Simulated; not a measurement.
Reactions of CH$_{6}$BFOSi (`CB(F)O[SiH3]`).

Computed with an electronic-structure code on PBE0-D4/def2-TZVP structures; ΔE is electronic, products minus reactants. CCSD(T)/CBS adds triple-zeta CCSD(T) − MP2 to the extrapolated MP2 energy (def2 sets, frozen cores). This one scheme is used for every species. DFT in def2-TZVPP. def2 core potentials past Kr. For Ge, I outer-core shells are correlated without core-valence functions, which leaves a few kJ/mol of doubt a bond. Scalar relativity is left out up to krypton. One conformer a species, not always the lowest. Close contacts that the SMILES don't draw, and that count in the energies: Al···F 2.01 Å in `CB(F)[NH][AlH2]`.

```csv
reaction,CCSD(T)/CBS(def2) (kJ/mol)
`CB(F)O[SiH3]` + `CI` → `[SiH3]CI` + `CB(O)F`,86
`CB(F)O[SiH3]` + `[NH2][AlH2]` → `CB(F)[NH][AlH2]` + silanol,?
`CB(F)O[SiH3]` + ethanol → `CCOB(C)F` + silanol,-4
`CB(F)O[SiH3]` + `FC1=N[SiH]1F` → `FB(F)O[SiH3]` + `C[SiH]1N=C1F`,?
`CB(F)O[SiH3]` + `C=C[Si](O)(O)O[SiH3]` → `CB(O[SiH3])O[SiH3]` + `C=C[Si](O)(O)F`,-3
`CB(F)O[SiH3]` + `O[CH2][AlH][Cl]` → `[SiH3]O[CH2][AlH][Cl]` + `CB(O)F`,?
`CB(F)O[SiH3]` + `FC(F)(F)C1=CC(C(F)(F)F)=[O+][Al-]([F])([F])[O]1` → `C[B-]1(F)OC(C(F)(F)F)=CC(C(F)(F)F)=[O+]1` + `[F][Al]([F])[O][SiH3]`,106
`CB(F)O[SiH3]` → `OB([SiH3])CF`,365
`CB(F)O[SiH3]` + `B[NH][GeH3]` → `B[N](C)[GeH3]` + `FBO[SiH3]`,82
`CB(F)O[SiH3]` + propene → `C=C(C)B(C)F` + silanol,129
```

Problem. Fill in the missing values. (An estimate is asked.)

Solution. The calculation gave: `CB(F)O[SiH3]` + `[NH2][AlH2]` → `CB(F)[NH][AlH2]` + silanol: +25.9 kJ/mol; `CB(F)O[SiH3]` + `FC1=N[SiH]1F` → `FB(F)O[SiH3]` + `C[SiH]1N=C1F`: -0.8 kJ/mol; `CB(F)O[SiH3]` + `O[CH2][AlH][Cl]` → `[SiH3]O[CH2][AlH][Cl]` + `CB(O)F`: -12.2 kJ/mol.

Largest T1 diagnostic: 0.015, for `C[B-]1(F)OC(C(F)(F)F)=CC(C(F)(F)F)=[O+]1`.

Wall-clock times of runs on species here (5 to 20 atoms): PBE0-D4/def2-TZVPP single point (26 runs), 0.6 to 7 s each on 2 to 11 threads, plus one NVIDIA H100 GPU for 5 of the runs; PBE0-D4/def2-TZVP vibrational analysis (19 runs), 15 s to 4.3 min each on 2 to 4 threads, plus one NVIDIA H100 GPU for one of the runs. They ran on various AMD EPYC, Arm Neoverse and Intel Xeon processors (where recorded). Some hosts and some GPUs were shared with other jobs. The program was a development build.
